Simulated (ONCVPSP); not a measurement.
**PBE ONCV dataset for zinc, fully relativistic all-electron reference.**

| Item | Value |
| --- | --- |
| Element | zinc |
| Generator | ONCVPSP 4.0.1 |
| Type | optimised norm-conserving Vanderbilt (ONCV) |
| Functional | PBE |
| Relativity | fully relativistic |
| Frozen core | [Ne] |
| Valence charge | 20 |
| Reference configuration | 3s2 3p6 3d10 4s2 |
| Partial waves | 3s+4s: rc 1.05 bohr, ncon 3, nbas 8, qcut 9.9 1/bohr, 2 projectors; 3p: rc 0.85 bohr, ncon 5, nbas 10, qcut 15.9 1/bohr, 2 projectors, debl 1.9 Ha; 3d: rc 1.50 bohr, ncon 4, nbas 9, qcut 10.8 1/bohr, 2 projectors, debl 0.4 Ha |
| Local potential | polynomial inside 0.65 bohr (lpopt 5, dvloc0 1 Ha) |
| Core correction | polynomial model core, fcfact 0.15 |

Open shells are filled in proportion to 2j + 1.

In the p channel the program set the typed energies aside and used -3.027, 0.250 Ha (j = l + 1/2; the other j can differ).

All-electron outer shells of the reference configuration (PBE, scalar-relativistic, ld1.x):

```tsv
shell	level (eV)	outermost node (bohr)	outermost maximum (bohr)
2p	-1004.03	–	0.15
3s	-129.23	0.28	0.59
3p	-83.40	0.25	0.59
3d	-10.14	–	0.57
4s	-5.98	0.85	2.09
```

What the tests gave:

```
Cutoffs needed             : 86 Ha and 106 Ha (the cutoffs (Ha) at which the residual kinetic energy of the hardest occupied pseudo-wave falls to 1 and 0.1 mHa per electron)
Ghost test                 : no bound ghost flagged; no localised positive-energy state flagged
Largest excitation error   : +89 meV (all-electron minus pseudo) for 3s2 3p6 3d9 4s2, out of 4 test configurations
rms error of d²Exc/dni dnj : 9.14 mHa without and 5.93 mHa with the model core
```

Generation and tests took about 10 s on one core of a shared server CPU.
